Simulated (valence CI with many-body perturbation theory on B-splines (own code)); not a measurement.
The numbers below are computed, except where a source is named.
**Level structure of Cn LXXXII**

Level of theory: valence CI with perturbative core correlation (CI+MBPT): three valence electrons over a frozen Dirac-Fock core [Ar] 3d10, a basis of 11 s, 11 p, 9 d, 7 f, 5 g, 2 h, 1 i functions for each j, with the one-electron correlation potential Σ1 (screened to all orders), the two-electron term Σ2, the three-electron term Σ3, Breit, model QED; selected single and double excitations, second order for the rest (own B-spline code, finite nucleus).

The last digits are not significant, and no measured levels were compared; by estimate large intervals hold to a few tenths of a per cent, small ones and those within an open d or f shell to about a per cent. The start configuration was taken from a lighter ion of the sequence.

Levels 46 to 69 of 69, with energies above the lowest level, (4s^2 4p1/2) J=1/2. "Leading %" is the weight of the configuration and term that name the level; weights of strongly mixed levels are sums over their largest components and can fall short. In the jj column 3d3/2^4 stands for four electrons in 3d with j = 3/2.

```tsv
No.	Configuration	Term	J	E (× 10³ cm⁻¹)	Leading %	g	Second component	Leading jj
46	4s4p4d	⁴F°	9/2	20773	100	1.319		4s 4p3/2 4d5/2 (100 %)
47	4s4p4d	²D°	5/2	20932	45	1.348	40 % 4s4p4d ⁴P°	4s 4p3/2 4d5/2 (100 %)
48	4s4p4d	²F°	7/2	21000	49	1.249	38 % 4s4p4d ⁴D°	4s 4p3/2 4d5/2 (99 %)
49	4s4p4d	²D°	3/2	21023	46	1.121	35 % 4s4p4d ²P°	4s 4p3/2 4d5/2 (98 %)
50	4s4p4d	²F°	7/2	21109	63	1.218	28 % 4s4p4d ⁴D°	4s 4p3/2 4d5/2 (100 %)
51	4s4p4d	²P°	1/2	21178	82	0.748	9 % 4s4p4d ⁴D°	4s 4p3/2 4d5/2 (99 %)
52	4p²4d	²F	5/2	21186	47	0.951	40 % 4p²4d ⁴F	4p1/2 4p3/2 4d3/2 (97 %)
53	4p²4d	⁴F	3/2	21221	42	0.889	25 % 4p²4d ⁴D	4p1/2 4p3/2 4d3/2 (100 %)
54	4p²4d	⁴D	1/2	21227	80	0.170	16 % 4p²4d ²P	4p1/2 4p3/2 4d3/2 (100 %)
55	4s4p4d	²P°	3/2	21231	72	1.304	11 % 4s4p4d ⁴P°	4s 4p3/2 4d5/2 (100 %)
56	4s4p4d	²D°	5/2	21273	60	1.113	23 % 4s4p4d ²F°	4s 4p3/2 4d5/2 (98 %)
57	4p²4d	²G	7/2	21282	57	1.003	25 % 4p²4d ²F	4p1/2 4p3/2 4d3/2 (99 %)
58	4p²4d	²D	3/2	21469	41	1.152	27 % 4p²4d ²P	4p1/2 4p3/2 4d3/2 (97 %)
59	4p²4d	²D	5/2	21481	37	1.129	18 % 4p²4d ²F	4p1/2 4p3/2 4d3/2 (96 %)
60	4p²4d	²P	1/2	21494	38	1.680	33 % 4p²4d ⁴P	4p1/2 4p3/2 4d3/2 (95 %)
61	4s4d²	⁴F	3/2	22002	71	0.528	23 % 4s4d² ²D	4s 4d3/2^2 (97 %)
62	4s4d²	⁴F	5/2	22102	36	1.041	27 % 4s4d² ²F	4s 4d3/2^2 (94 %)
63	4s4d²	⁴P	1/2	22200	47	2.090	34 % 4s4d² ²S	4s 4d3/2^2 (95 %)
64	4p²4d	⁴D	7/2	22607	49	1.300	34 % 4p²4d ⁴F	4p1/2 4p3/2 4d5/2 (99 %)
65	4p²4d	²G	9/2	22649	63	1.168	32 % 4p²4d ⁴F	4p1/2 4p3/2 4d5/2 (95 %)
66	4p²4d	²P	3/2	22701	50	1.317	22 % 4p²4d ⁴P	4p1/2 4p3/2 4d5/2 (98 %)
67	4p²4d	²D	5/2	22719	39	1.095	28 % 4p²4d ²F	4p1/2 4p3/2 4d5/2 (96 %)
68	4p²4d	⁴P	5/2	22842	45	1.291	27 % 4p²4d ²D	4p1/2 4p3/2 4d5/2 (98 %)
69	4p²4d	²F	7/2	22850	64	1.130	18 % 4p²4d ⁴F	4p1/2 4p3/2 4d5/2 (94 %)
```

Cost: the calculation behind this took 3.1 min on one thread of Intel Xeon Platinum 8488C (Sapphire Rapids). The host was shared with other jobs.
